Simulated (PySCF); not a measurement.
**cis-PtCl2(CNMe)2 (C[N+]#[C-]->[Pt]([Cl])([Cl])<-[C-]#[N+]C, C₄H₆Cl₂N₂Pt): shieldings with and without spin–orbit coupling**

Geometry:
| atom | x (Å) | y (Å) | z (Å) |
| --- | --- | --- | --- |
| Pt1 | 1.208 | 1.260 | -0.009 |
| Cl2 | 3.543 | 1.275 | -0.035 |
| Cl3 | 1.100 | 3.593 | -0.028 |
| C4 | -0.697 | 1.344 | 0.006 |
| N5 | -1.856 | 1.456 | 0.009 |
| C6 | -3.234 | 1.731 | 0.019 |
| H7 | -3.390 | 2.819 | 0.000 |
| H8 | -3.695 | 1.318 | 0.928 |
| H9 | -3.716 | 1.284 | -0.862 |
| C10 | 1.386 | -0.639 | 0.003 |
| N11 | 1.552 | -1.792 | 0.005 |
| C12 | 1.875 | -3.159 | 0.003 |
| H13 | 2.966 | -3.277 | -0.063 |
| H14 | 1.407 | -3.656 | -0.859 |
| H15 | 1.518 | -3.633 | 0.928 |

[PySCF integrals, density fitting: GIAO shieldings; PBE0/pcSseg-1 (x2c-TZVPall-2c with s functions decontracted on Pt, pcSseg-1 with s functions decontracted on Cl), gas phase, Gaussian nuclear model, PBE0-D3(BJ)/def2-SVP geometry]

Equivalent atoms are averaged.

Isotropic shieldings, scalar-relativistic X2C:
```csv
atoms,σ (ppm)
Pt1,2621
Cl2/Cl3,962.2
N5/N11,103.9
C4/C10,34.7
C6/C12,156.8
H7/H8/H9/H13/H14/H15,27.95
```

Q: What does spin–orbit coupling add to each value?

A: 
| atoms | place against the nearest atom past Zn | spin change | σ, full (ppm) |
| --- | --- | --- | --- |
| Pt1 | itself | +4511 | 7131 |
| Cl2/Cl3 | bonded | +33.2 | 995.3 |
| N5/N11 | 2 bonds away | -2.2 | 101.7 |
| C4/C10 | bonded | +21.6 | 56.3 |
| C6/C12 | 3 bonds away | -0.1 | 156.8 |
| H7/H8/H9/H13/H14/H15 | 4 bonds away | +0.10 | 28.06 |

Spin change: spin–orbit X2C less spin-free X2C; at a heavy nucleus it also holds the spin-dependent field terms, which shield all compounds of the element alike (a few ppm at F already). Among H and C the largest spin change is at C4/C10 (bonded): shielded by 21.6 ppm, so its chemical shift falls against a spin-free estimate.

Q: How much does spin–orbit coupling lower the total energy, and what happens to the HOMO–LUMO gap?

A: With screened-nuclear spin–orbit coupling the energy falls by 468.2 eV, nearly all of it in the cores of the heavy atoms; the gap goes from 5.60 to 5.48 eV.

Of two timed runs behind this (inputs of 15 atoms), the shorter took 4.1 min of wall time and the longer 16 min, on one thread of Intel Xeon Platinum 8259CL. The hosts were shared with other jobs.
